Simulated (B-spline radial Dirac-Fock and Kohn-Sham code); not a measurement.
**How the binding energies of Pu⁴⁸⁺ add up**

System: Pu⁴⁸⁺, configuration [Kr] 4d10; nuclear rms radius 5.8948 fm (A = 244).

The run's input, task.json:

```json
{"items": [{
  "Z": 94,
  "q": 48,
  "cfg": [[1, 0, 2], [2, 0, 2], [2, 1, 6], [3, 0, 2], [3, 1, 6], [3, 2, 10], [4, 0, 2], [4, 1, 6], [4, 2, 10]],
  "A": 244,
  "rrms": 5.8948,
  "do": ["binding"]
}]}
```

Launch: `python xray_run.py task.json out`

Method: Dirac-Fock energy differences between relaxed states, corrected for Breit and QED terms. Computed with a radial finite-basis atomic code. Correlation energy is missing from these numbers. Energies are counted from the vacuum level.

All terms are in eV, carry their sign (relaxation lowers the binding energy) and add up to the binding energy; ⟨r⟩ is the mean radius of the orbital in the initial state.

| subshell | −ε (Koopmans) | relaxation | Gaunt | retardation | self-energy | vacuum polarisation | binding energy | ⟨r⟩ (bohr) |
| --- | --- | --- | --- | --- | --- | --- | --- | --- |
| 1s | 124957.0 | -75.55 | -574.48 | 55.86 | -372.73 | 95.99 | 124086.1 | 0.013 |
| 2s | 25565.3 | -33.36 | -72.26 | 5.82 | -61.83 | 15.40 | 25419.1 | 0.055 |
| 2p1/2 | 24723.9 | -39.23 | -120.66 | 11.53 | -6.09 | 1.96 | 24571.4 | 0.044 |
| 2p3/2 | 20459.3 | -32.88 | -76.40 | 18.30 | -5.74 | -0.44 | 20362.1 | 0.055 |
| 3s | 8243.0 | -10.36 | -15.48 | 1.29 | -14.78 | 3.68 | 8207.4 | 0.141 |
| 3p1/2 | 7864.9 | -11.60 | -25.14 | 1.99 | -1.86 | 0.52 | 7828.8 | 0.133 |
| 3p3/2 | 6849.6 | -9.42 | -15.80 | 3.89 | -1.60 | -0.13 | 6826.6 | 0.151 |
| 3d3/2 | 6264.0 | -11.98 | -11.31 | 1.04 | 0.88 | -0.15 | 6242.5 | 0.130 |
| 3d5/2 | 6062.0 | -11.18 | -8.16 | 1.15 | 0.37 | -0.14 | ? | 0.135 |
| 4s | 3602.8 | -1.86 | -4.82 | 0.48 | -4.59 | 1.15 | 3593.2 | 0.292 |
| 4p1/2 | 3429.5 | -2.02 | -7.59 | 0.67 | -0.56 | 0.17 | 3420.2 | 0.287 |
| 4p3/2 | 3112.7 | -1.60 | -4.71 | 1.27 | -0.50 | -0.04 | 3107.1 | 0.315 |
| 4d3/2 | 2839.8 | -1.83 | -3.25 | 0.39 | 0.25 | -0.05 | 2835.3 | 0.304 |
| 4d5/2 | 2777.6 | -1.66 | -2.31 | 0.44 | 0.10 | -0.04 | 2774.1 | 0.312 |

**Question.** Which binding energy belongs in the row of 3d5/2?

**Answer.** 6044.0 eV, the sum of the terms in that row (to rounding).

For the deepest level, K (1s), the Breit terms make up -0.418 % of the binding energy, QED -0.223 % and orbital relaxation -0.061 %.

Spin-orbit splittings: 2p 4209.3 eV, 3p 1002.2 eV, 3d 198.5 eV, 4p 313.0 eV, 4d 61.24 eV.

Going to the tabulated ground configuration of the next ion removes an electron from N5 (4d5/2), computed at 2774.1 eV. NIST lists 2774 ± 4 eV as the ionisation energy of this species (theoretical), -0.09 eV from the computed value, within the stated uncertainty.
